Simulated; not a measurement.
All-electron atom: U in [Rn] 5f2.5 6d1.5 7s2 (fractional occupations, a model configuration). All-electron calculation, Dirac Kohn-Sham, PBEsol, spin-unpolarised, spherical densities, finite nucleus; open shells fill j = l - 1/2 first; Fermi nuclear charge, rms radius 5.8571 fm. Program: a radial shooting solver on a logarithmic mesh with Libxc functionals.

Spin-orbit splittings of the eigenvalues, e(l+1/2) - e(l-1/2), with zeta = 2 splitting/(2l+1) and mean radii in bohr:

| shell | occ. | splitting (eV) | zeta (eV) | <r> j=l-1/2 | <r> j=l+1/2 |
|---|---|---|---|---|---|
| 2p | 6 | 3825 | 2550 | 0.04577 | 0.05600 |
| 3p | 6 | 881.1 | 587.4 | 0.1383 | 0.1567 |
| 3d | 10 | 178.9 | 71.56 | 0.1351 | 0.1405 |
| 4p | 6 | 229.8 | 153.2 | 0.3184 | 0.3550 |
| 4d | 10 | 42.29 | 16.91 | 0.3517 | 0.3627 |
| 4f | 14 | 11.02 | 3.147 | 0.3521 | 0.3575 |
| 5p | 6 | 54.48 | 36.32 | 0.6947 | 0.7738 |
| 5d | 10 | 8.094 | 3.237 | 0.8672 | 0.8952 |
| 5f | 2.5 | 0.8649 | 0.2471 | 1.438 | 1.485 |
| 6p | 6 | 9.067 | 6.045 | 1.640 | 1.878 |
| 6d | 1.5 | 0.5350 | 0.2140 | 3.053 | 3.260 |

Run time: the run behind this took 0.18 s on one thread (processor not recorded).
